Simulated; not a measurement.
Reactions of C2H5NO2Si, SMILES `N=C1OC([SiH3])O1`.

Computed with an electronic-structure code on PBE0-D4/def2-TZVP structures; ΔE is electronic, products minus reactants. CBS: MP2 limit from def2 TZ/QZ plus the TZ coupled-cluster correction, frozen cores. This one scheme is used for every species. Functionals use def2-TZVPP. B3LYP here is the variant with VWN-RPA as its local correlation; programs differ in this. Elements past krypton have def2 core potentials. For Sn outer-core shells are correlated without core-valence functions, which leaves a few kJ/mol of doubt a bond. One conformer a species, not always the lowest.

```
                                                                                    reaction  CCSD(T)/CBS(def2) (kJ/mol)
                             `N=C1OC([SiH3])O1` + `O[SiH2]S` → `O[SiH2]S[SiH3]` + `N=C1OCO1`                         -83
                                     `N=C1OC([SiH3])O1` + `N#CO` → `N#CO[SiH3]` + `N=C1OCO1`                           ?
                       `N=C1OC([SiH3])O1` + `OB1N[SiH2]1` → `[SiH3]OB1N[SiH2]1` + `N=C1OCO1`                        -118
`N=C1OC([SiH3])O1` + `[OH][Al]([OH])[O][SiH3]` → `[OH][Al]([O][SiH3])[O][SiH3]` + `N=C1OCO1`                        -129
                         `N=C1OC([SiH3])O1` + `C=C[SiH2]O` → `C=C[SiH2]O[SiH3]` + `N=C1OCO1`                        -127
           `N=C1OC([SiH3])O1` + `[BH2][SnH2][SiH3]` → `[BH2][SnH2][SiH2][SiH3]` + `N=C1OCO1`                           ?
```

Question: Fill in the missing values. (Estimate.)

Answer: Computed: `N=C1OC([SiH3])O1` + `N#CO` → `N#CO[SiH3]` + `N=C1OCO1`: -112.8 kJ/mol; `N=C1OC([SiH3])O1` + `[BH2][SnH2][SiH3]` → `[BH2][SnH2][SiH2][SiH3]` + `N=C1OCO1`: -32.5 kJ/mol.

Largest T1 diagnostic: 0.015, for `N=C1OC([SiH3])O1`.

Wall-clock times of runs on species here (4 to 13 atoms): PBE0-D4/def2-TZVPP single point (14 runs), 1.1 to 6 s each; PBE0-D4/def2-TZVP vibrational analysis (10 runs), 22 s to 4 min each. They ran on 2 to 8 threads of various AMD EPYC, Arm Neoverse and Intel Xeon processors (where recorded). Some hosts were shared, so the times are rough. The program was a development build.
